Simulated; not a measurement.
Input (CCSD(T)/aug-cc-pVDZ):

Input:
```yaml
crystal:
  periodic: [false, false, false]
  atoms:
    - {symbol: F, position_ang: [2.27473807, -0.27201736, -0.01841880]}
    - {symbol: B, position_ang: [1.06402718, -0.12723833, -0.00861554]}
    - {symbol: B, position_ang: [-0.68855888, 0.08233914, 0.00557533]}
    - {symbol: F, position_ang: [-1.10369992, 1.29599113, 0.10199446]}
    - {symbol: F, position_ang: [-1.37963165, -0.99902978, -0.08188666]}
basis:
  gaussian:
    orbitals: aug-cc-pVDZ
total_charge: 1
magnetization: {spin_polarized: false}
correlation: {method: ccsd_t, electrons: outside_noble_gas}
output: {forces: true}
```

Output:

```
WARN dft: RAYON_NUM_THREADS=1 ignored (pool sized by the plan → 1); use --threads N
Functional definition: HF
integrals: 0.19 GiB planned
1087 factors; integrals over basis functions are off by at most 7.3e-4 eV
mean field: 0.37 GiB planned
mean field evaluation 1: about -9450.3425 eV, gradient 6.4e1 eV
mean field evaluation 2: about -9450.5574 eV, gradient 6.4e1 eV
mean field evaluation 4: about -9457.1729 eV, gradient 2.7e0 eV
mean field evaluation 8: about -9457.2239 eV, gradient 2.3e-1 eV
mean field evaluation 16: about -9450.3427 eV, gradient 6.4e1 eV
mean field -9457.22403684 eV, -347.5465730171 hartree, gradient 1.9e-6 eV, S^2 0.000000; 0 other end points of the search recorded, 0 dependent functions left out
5 core orbitals not correlated
reference -9457.22403684 eV, -347.5465730171 hartree; 13, 13 occupied and 97, 97 virtual orbitals, 1087 factors
densities: 0.91 GiB planned
second order -19.87315513 eV of doubles, -0.00000000 eV of singles
coupled cluster: 0.61 GiB planned
cycle   1  -19.60228680 eV  change    2.7e-1 eV  update   1.2e-1
cycle   2  -20.09455582 eV  change   -4.9e-1 eV  update   3.7e-2
cycle   3  -20.22230001 eV  change   -1.3e-1 eV  update   2.1e-2
cycle   4  -20.21203334 eV  change    1.0e-2 eV  update   4.6e-3
cycle   5  -20.20582863 eV  change    6.2e-3 eV  update   2.0e-3
cycle   6  -20.20674123 eV  change   -9.1e-4 eV  update   5.8e-4
cycle   7  -20.20708215 eV  change   -3.4e-4 eV  update   1.9e-4
cycle   8  -20.20692858 eV  change    1.5e-4 eV  update   6.1e-5
cycle   9  -20.20689949 eV  change    2.9e-5 eV  update   1.9e-5
cycle  10  -20.20692380 eV  change   -2.4e-5 eV  update   7.4e-6
perturbative correction -0.54040714 eV, -0.0198595962 hartree
the calculation of the forces begins
Total energy: -9477.97136778 eV, -348.3090233663 hartree
Atom 0 at     2.274738    -0.272017    -0.018419 Å, force     1.703633    -0.203724    -0.013794 eV/Å
Atom 1 at     1.064027    -0.127238    -0.008616 Å, force    -1.410998     0.168730     0.011425 eV/Å
Atom 2 at    -0.688559     0.082339     0.005575 Å, force     0.755568    -0.090352    -0.006118 eV/Å
Atom 3 at    -1.103700     1.295991     0.101994 Å, force    -0.383851     1.229183     0.097707 eV/Å
Atom 4 at    -1.379632    -0.999030    -0.081887 Å, force    -0.664351    -1.103837    -0.089219 eV/Å
Dipole moment:     0.744575    -0.089038    -0.006029 e Å
```
